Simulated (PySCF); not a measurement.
Isomers of C5H11O2PS, from PySCF, PBE0-D3(BJ)/def2-SVP geometry optimisation, gas phase. One conformer each, no zero-point energy, no frequencies.

Question: Which is lower in electronic energy at this level?
A. `[CH3:1][O:2][C:3](=[O:4])[P:5]([CH3:6])[CH2:7][S:8][CH3:9]` with C1–O2–C3–O4 1°, O2–C3–P5–C6 -46°, C3–P5–C7–S8 -177°, P5–C7–S8–C9 -171°: A = 2742, B = 530.5, C = 477.5 MHz, dipole 2.56 D
B. `[O:1]=[P:2]1([CH2:3][OH:4])[CH2:5][CH2:6][S:7][CH2:8][CH2:9]1` with O1–P2–C3–O4 -38°, P2–C3–O4–H 36°, O1–P2–C5–C6 63°, P2–C5–C6–S7 66°, C5–C6–S7–C8 -62°, C6–S7–C8–C9 62°: A = 2499, B = 766.6, C = 698.6 MHz, dipole 2.81 D

Answer: B. That is `O=P1(CO)CCSCC1`, 16.9 kcal/mol below the other.

```tsv
SMILES	mapped SMILES	E (Eh)	relative (kcal/mol)	relative (kJ/mol)	dipole (D)
O=P1(CO)CCSCC1	[O:1]=[P:2]1([CH2:3][OH:4])[CH2:5][CH2:6][S:7][CH2:8][CH2:9]1	-1086.04071	0.0	0.0	2.81
COC(=O)P(C)CSC	[CH3:1][O:2][C:3](=[O:4])[P:5]([CH3:6])[CH2:7][S:8][CH3:9]	-1086.01382	16.9	70.6	2.56
```

As drawn, the lower has an O–H bond and a P=O bond, which the higher lacks; the higher has a C=O bond and a C(=O)–O unit, which the lower lacks.

Time and hardware: of two timed runs behind this (PBE0-D3(BJ)/def2-SVP geometry optimisation; inputs of 20 atoms), the shorter took 5.4 min of wall time and the longer 5.6 min, on one thread of Arm Neoverse V1 (where recorded). Some hosts were shared, so the times are rough.
